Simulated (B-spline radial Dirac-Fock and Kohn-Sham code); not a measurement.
**Relativistic shifts of the levels of Po⁴⁵⁺**

System: polonium as Po⁴⁵⁺, [Kr] 4d3.

Both columns are ΔSCF binding energies of the configuration average from a radial finite-basis atomic code: non-relativistic Hartree-Fock with a point nucleus, and Dirac-Fock with a finite nucleus and the Coulomb interaction alone, averaged over the two j levels with weights 2j+1.

| shell | Hartree-Fock (eV) | Dirac-Fock (eV) | shift (eV) | shift (%) |
| --- | --- | --- | --- | --- |
| 1s | 85819.6 | 95860.0 | +10040.41 | +11.70 |
| 2s | 16494.9 | 19230.8 | +2735.90 | +16.59 |
| 2p | 15958.3 | 16897.5 | +939.19 | +5.89 |
| 3s | 5605.8 | 6327.7 | +721.91 | +12.88 |
| 3p | 5355.6 | 5638.9 | +283.36 | +5.29 |
| 3d | 4898.1 | 4887.1 | -11.05 | -0.23 |
| 4s | 2631.4 | 2875.4 | +244.04 | +9.27 |
| 4p | 2510.7 | 2611.9 | +101.16 | +4.03 |
| 4d | 2318.5 | 2325.3 | +6.81 | +0.29 |

Relativity binds 1s, 2s, 2p, 3s, 3p, 4s, 4p, 4d more strongly, among those listed most of all 2s in relative terms, and 3d more weakly, because the contracted s and p shells screen the nucleus better.

Values without a named source are computed, but for edge energies of neutral atoms, which are taken from tables.
